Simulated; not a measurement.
Reactions of BrH₄NSn, SMILES `[NH2][SnH2][Br]`.

Program: an electronic-structure code. Geometries: PBE0-D4/def2-TZVP. ΔE: electronic, gas phase. CCSD(T)/CBS adds triple-zeta CCSD(T) − MP2 to the extrapolated MP2 energy (def2 sets, frozen cores). This one scheme is used for every species. Functionals use def2-TZVPP. def2 core potentials past Kr. For Br, Sn outer-core shells are correlated without core-valence functions, which leaves a few kJ/mol of doubt a bond. Scalar relativity is left out up to krypton. Each species was taken in one conformer, which may not be the lowest.

```json
{"reaction": "`[NH2][SnH2][Br]` + CH₃OH → `C[O][SnH2][Br]` + NH₃", "CCSD(T)/CBS(def2) (kJ/mol)": "-30"}
{"reaction": "`[NH2][SnH2][Br]` + HBr → `[Br][SnH2][Br]` + NH₃", "CCSD(T)/CBS(def2) (kJ/mol)": "-110"}
{"reaction": "`[NH2][SnH2][Br]` + `C#CO` → `C#C[O][SnH2][NH2]` + HBr", "CCSD(T)/CBS(def2) (kJ/mol)": "?"}
{"reaction": "`[NH2][SnH2][Br]` + HCl → `[Cl][SnH2][Br]` + NH₃", "CCSD(T)/CBS(def2) (kJ/mol)": "-94"}
{"reaction": "`[NH2][SnH2][Br]` + H₂O → `[OH][SnH2][Br]` + NH₃", "CCSD(T)/CBS(def2) (kJ/mol)": "-25"}
{"reaction": "`[NH2][SnH2][Br]` + NH₃ → `[NH2][SnH2][NH2]` + HBr", "CCSD(T)/CBS(def2) (kJ/mol)": "?"}
```

(1) Fill in the missing values. (Estimate.)

Largest T1 diagnostic: 0.014, for `C#C[O][SnH2][NH2]`.

Results:

(1) Computed: `[NH2][SnH2][Br]` + `C#CO` → `C#C[O][SnH2][NH2]` + HBr: +46.3 kJ/mol; `[NH2][SnH2][Br]` + NH₃ → `[NH2][SnH2][NH2]` + HBr: +113.1 kJ/mol.

Wall times of runs on species here (2 to 10 atoms): PBE0-D4/def2-TZVPP single point (13 runs), 0.2 to 6 s each; PBE0-D4/def2-TZVP vibrational analysis (12 runs), 0.8 s to 2.5 min each. They ran on 2 to 4 threads of various AMD EPYC, Arm Neoverse and Intel Xeon processors (where recorded). Some hosts were shared with other jobs. The program was a development build.
